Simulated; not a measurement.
Program: an electronic-structure code.

Input file:

```yaml
crystal:
  lattice:
    - [7.5, 0.0, 0.0]
    - [-3.75, 6.495191, 0.0]
    - [0.0, 0.0, 14.9]
  atoms:
    - { symbol: Pt, position: [0.01579038, -0.00530511, 0.162868] }
    - { symbol: Se, position: [0.34783524, 0.16192424, 0.25040681] }
    - { symbol: Se, position: [0.1671953, 0.31572576, 0.07004329], spin: -0.16 }
    - { symbol: Pt, position: [0.01698255, 0.49170079, 0.16156662], spin: -0.06 }
    - { symbol: Se, position: [0.34665593, 0.65700593, 0.25036898] }
    - { symbol: Se, position: [0.18377283, 0.8278086, 0.07480831] }
    - { symbol: Pt, position: [0.51442315, -0.00688161, 0.16388241] }
    - { symbol: Se, position: [0.84845848, 0.16038366, 0.250904] }
    - { symbol: Se, position: [0.67970663, 0.32590764, 0.07485287] }
    - { symbol: Pt, position: [0.5042789, 0.48848467, 0.15993339], spin: -0.16 }
    - { symbol: Se, position: [0.85588446, 0.66233413, 0.24915473] }
    - { symbol: Se, position: [0.67967696, 0.8259417, 0.07514249] }
    - { symbol: S, position: [0.00244183, 0.76676868, 0.39536615] }
    - { symbol: H, position: [-0.07630112, 0.56747042, 0.42043345] }
magnetization:
  spin_polarized: true
basis:
  ecutwfc: 420.0
kpoints:
  mp_grid: { grid: [2, 2, 1] }
hamiltonian:
  xc: pbe
scf:
  occupations: { method: gaussian, width: 0.02 }
  lower_state_search: "off"
  max_iter: 82
neb:
  images: 0
  f_tol: 0.05
  initial_path: idpp
  max_iterations: 6
  optimiser: lbfgs
  final_atoms:
    - { symbol: Pt, position: [0.00427888, -0.01151537, 0.15993339] }
    - { symbol: Se, position: [0.35588444, 0.16233409, 0.24915473] }
    - { symbol: Se, position: [0.17967694, 0.32594166, 0.07514249] }
    - { symbol: Pt, position: [0.01442313, 0.49311835, 0.16388241] }
    - { symbol: Se, position: [0.34845846, 0.66038362, 0.250904] }
    - { symbol: Se, position: [0.17970661, 0.8259076, 0.07485287] }
    - { symbol: Pt, position: [0.51698253, -0.00829925, 0.16156662] }
    - { symbol: Se, position: [0.84665591, 0.15700589, 0.25036898] }
    - { symbol: Se, position: [0.68377281, 0.32780856, 0.07480831] }
    - { symbol: Pt, position: [0.51579036, 0.49469485, 0.162868] }
    - { symbol: Se, position: [0.84783522, 0.6619242, 0.25040681] }
    - { symbol: Se, position: [0.66719528, 0.81572572, 0.07004329] }
    - { symbol: S, position: [0.50244181, 1.26676864, 0.39536615] }
    - { symbol: H, position: [0.42369886, 1.06747038, 0.42043345] }
  order_check: false
```

Command:

```bash
$ dft run input.yaml --threads 4 --pin off --max-ram 10240MiB --backend cpu --events-out ev --progress --plain --runs-dir out
```

**Question.** What happens when this is run?

**Answer.** The program refused the input.

```
Error: invalid value for `neb.images`: must be ≥ 1; got 0
```

Timing: the PBE path search behind this (14 atoms in its input) lasted 0.03 s of wall time on 4 threads of Intel Xeon Platinum 8259CL (Skylake/Cascade Lake). The host was shared, and the program was a development build.
